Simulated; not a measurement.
Reactions of C$_{2}$H$_{8}$OSeSi, SMILES `CO[SiH](C)[SeH]`.

Gas-phase electronic energies from the program, PBE0-D4/def2-TZVP geometries. CBS: MP2 limit from def2 TZ/QZ plus the TZ coupled-cluster correction, frozen cores. This one scheme is used for every species, atoms too. DFT in def2-TZVPP. Open shells (•) are unrestricted, without spin–orbit coupling. Spin–orbit coupling would lower the free atoms: a little for C, O, Si; clearly for Se. Elements past krypton have def2 core potentials. Bonds to Sb, Se are less sure, by a few kJ/mol each and by 10 to 20 or more in all where they break to atoms, as the def2 sets lack core-valence functions. Scalar relativity is left out up to krypton. Each species was taken in one conformer, which may not be the lowest.

| reaction | CCSD(T)/CBS(def2) (kJ/mol) |
| --- | --- |
| `CO[SiH](C)[SeH]` + H₂ → `CO[SiH2]C` + H₂Se | 61 |
| `CO[SiH](C)[SeH]` + `F[SiH2]F` → `C[SiH](F)[SeH]` + `CO[SiH2]F` | ? |
| `CO[SiH](C)[SeH]` → 2 C• + 8 H• + O• + Se• + Si• | ? |
| `CO[SiH](C)[SeH]` + `F[SiH2]F` → `F[SiH](F)[SeH]` + `CO[SiH2]C` | 18 |
| `CO[SiH](C)[SeH]` + `[NH2][SbH][SiH3]` → `C[SiH](N)[SeH]` + `C[O][SbH][SiH3]` | 31 |
| `CO[SiH](C)[SeH]` → `C[SeH]` + `CO[SiH]` | ? |
| `CO[SiH](C)[SeH]` + `C1=NCC1` → `[SeH]C1CC=N1` + `CO[SiH2]C` | 116 |
| `CO[SiH](C)[SeH]` + SiH₄ → `C[SiH]([SiH3])[SeH]` + CH₃OH | 105 |
| `CO[SiH](C)[SeH]` → `CO[Si]C` + H₂Se | 262 |
| `CO[SiH](C)[SeH]` + H₂O → `CO[SiH](C)O` + H₂Se | -33 |

**Question.** Fill in the missing values. (An estimate is asked.)

**Answer.** The program gave: `CO[SiH](C)[SeH]` + `F[SiH2]F` → `C[SiH](F)[SeH]` + `CO[SiH2]F`: +1.7 kJ/mol; `CO[SiH](C)[SeH]` → 2 C• + 8 H• + O• + Se• + Si•: +4693.0 kJ/mol; `CO[SiH](C)[SeH]` → `C[SeH]` + `CO[SiH]`: +311.4 kJ/mol.

Largest T1 diagnostic: 0.015, for `CO[SiH]`.

Wall times of runs on species here (2 to 13 atoms): PBE0-D4/def2-TZVPP single point (21 runs), 0.05 to 13 s each on 2 to 4 threads, plus one NVIDIA H100 GPU for 2 of the runs; PBE0-D4/def2-TZVP vibrational analysis (17 runs), 0.15 s to 4.4 min each on 2 to 4 threads. They ran on various AMD EPYC, Arm Neoverse and Intel Xeon processors (where recorded). Some hosts and some GPUs were shared, and the program was a development build.
